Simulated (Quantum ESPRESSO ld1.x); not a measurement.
Values are calculated unless marked as measured or tabulated.
Ra3+, configuration [Hg] 6p4.5 7p0.5 (fractional occupations, a model configuration).

Code: ld1.x of Quantum ESPRESSO 7.5. Model: Dirac Kohn-Sham, BLYP, spin-unpolarised, spherical densities, point nucleus; open shells are shared between the two j in proportion to 2j + 1.

Energy parts (eV):
part                    energy
total                  -681624
kinetic                 817739
electron-nucleus      -1742149
Hartree                 254816
exchange-correlation    -12030

Orbitals (lengths in bohr, moments of r in powers of bohr; <r^-3> diverges for s and p1/2; r(max) is where P^2 peaks):
orbital      occ.  eigenvalue (eV)  <r^-3>   <1/r>    r(max)      <r^2>
1s1/2           2          -104060       -   113.8  0.008768  0.0002958
2s1/2           2         -19125.8       -   28.49   0.05186   0.004392
2p1/2           2         -18412.9       -   28.40   0.03742   0.003055
2p3/2           4         -15335.4   30090   21.65   0.04585   0.004226
3s1/2           2         -4763.42       -   10.40    0.1461    0.02841
3p1/2           2         -4440.72       -   10.30    0.1356    0.02565
3p3/2           4         -3740.17    7320   8.523    0.1525    0.03185
3d3/2           4         -3222.32    1296   8.426    0.1177    0.02404
3d5/2           6         -3077.13    1022   8.052    0.1222    0.02571
4s1/2           2         -1188.69       -   4.445    0.3263     0.1334
4p1/2           2         -1045.55       -   4.332    0.3228     0.1340
4p3/2           4         -867.173    1879   3.719    0.3561     0.1629
4d3/2           4         -637.223   308.3   3.533    0.3450     0.1647
4d5/2           6         -604.110   237.0   3.402    0.3547     0.1742
4f5/2           6         -303.082   56.31   3.112    0.3058     0.1749
4f7/2           8         -294.849   52.98   3.063    0.3102     0.1799
5s1/2           2         -268.507       -   1.930    0.6893     0.5989
5p1/2           2         -215.302       -   1.815    0.7138     0.6620
5p3/2           4         -176.064   410.8   1.591    0.7865     0.8090
5d3/2           4         -99.0012   53.01   1.355    0.8672      1.085
5d5/2           6         -93.4122   40.16   1.308    0.8924      1.153
6s1/2           2         -60.3462       -  0.8047     1.505      2.992
6p1/2         1.5         -45.6105       -  0.7113     1.656      3.762
6p3/2           3         -39.1761   66.58  0.6294     1.842      4.649
6d3/2           0         -21.9077   5.922  0.4577     2.424      8.601
6d5/2           0         -21.2835   4.528  0.4446     2.498      9.079
7s1/2           0         -21.0502       -  0.3613     3.346      13.96
7p1/2    0.166667         -16.9990       -  0.3170     3.816      18.15
7p3/2    0.333333         -15.5540   15.62  0.2919     4.170      21.27

The highest occupied level is 7p3/2 at -15.554 eV. The configuration is held as typed, so some empty levels lie below it. The density falls to 0.001 e/bohr^3 at r = 4.19 bohr. Summed over all electrons, <r^2> = 58.60 bohr^2, which gives a Langevin (diamagnetic) susceptibility term of -46.4 x 10^-6 cm^3/mol.

The calculation behind this took 1 s of wall time on one thread (processor not recorded).
